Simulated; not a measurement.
Method: frozen-core CCSD(T)/cc-pVTZ // B3LYP-D3(BJ)/def2-SVP. The restricted HF reference is unstable towards unrestricted orbitals.

Input:
```yaml
crystal:
  periodic: [false, false, false]
  atoms:
    - { symbol: O, position_ang: [-2.131468, -0.780831, -0.268586] }
    - { symbol: C, position_ang: [-0.877694, -0.304935, -0.115793] }
    - { symbol: C, position_ang: [0.1829, -1.074593, 0.380412] }
    - { symbol: C, position_ang: [1.44041, -0.477255, 0.496088] }
    - { symbol: N, position_ang: [1.69939, 0.788049, 0.162331] }
    - { symbol: C, position_ang: [0.678042, 1.511511, -0.309965] }
    - { symbol: C, position_ang: [-0.618648, 1.026005, -0.470081] }
    - { symbol: H, position_ang: [-2.165258, -1.705395, 0.012706] }
    - { symbol: H, position_ang: [0.033849, -2.118635, 0.671364] }
    - { symbol: H, position_ang: [2.280766, -1.066177, 0.882706] }
    - { symbol: H, position_ang: [0.900504, 2.550054, -0.581528] }
    - { symbol: H, position_ang: [-1.422795, 1.652203, -0.859653] }
basis:
  gaussian: { orbitals: cc-pVTZ }
correlation:
  method: ccsd_t
```

Output:

```
Functional definition: HF
1648 factors; integrals over basis functions are off by at most 1.1e-3 eV
mean field evaluation 1: about -8748.3641 eV, gradient 4.1e1 eV
mean field evaluation 2: about -8748.8266 eV, gradient 4.1e1 eV
mean field evaluation 4: about -8752.9542 eV, gradient 5.6e0 eV
mean field evaluation 8: about -8753.0442 eV, gradient 3.4e-1 eV
mean field evaluation 16: about -8748.3626 eV, gradient 4.1e1 eV
mean field -8753.04489902 eV, -321.6684670120 hartree, gradient 1.9e-6 eV, S^2 0.000000; 0 other end points of the search recorded, 0 dependent functions left out; unrestricted orbitals would lower it
7 core orbitals not correlated
reference -8753.04489902 eV, -321.6684670120 hartree; 18, 18 occupied and 255, 255 virtual orbitals, 1648 factors
second order -33.14189741 eV of doubles, -0.00000000 eV of singles
cycle   1  -32.47723468 eV  change    6.6e-1 eV  update   1.4e-1
cycle   2  -33.36432775 eV  change   -8.9e-1 eV  update   4.4e-2
cycle   3  -33.56092841 eV  change   -2.0e-1 eV  update   2.1e-2
cycle   4  -33.54593742 eV  change    1.5e-2 eV  update   6.3e-3
cycle   5  -33.54247607 eV  change    3.5e-3 eV  update   3.2e-3
cycle   6  -33.54474580 eV  change   -2.3e-3 eV  update   1.1e-3
cycle   7  -33.54428185 eV  change    4.6e-4 eV  update   3.6e-4
cycle   8  -33.54400071 eV  change    2.8e-4 eV  update   1.9e-4
cycle   9  -33.54405853 eV  change   -5.8e-5 eV  update   6.2e-5
cycle  10  -33.54408774 eV  change   -2.9e-5 eV  update   2.6e-5
perturbative correction -1.73868152 eV, -0.0638953672 hartree
Total energy: -8788.32766828 eV, -322.9650848668 hartree
```

Cost: very roughly 9 core-minutes.
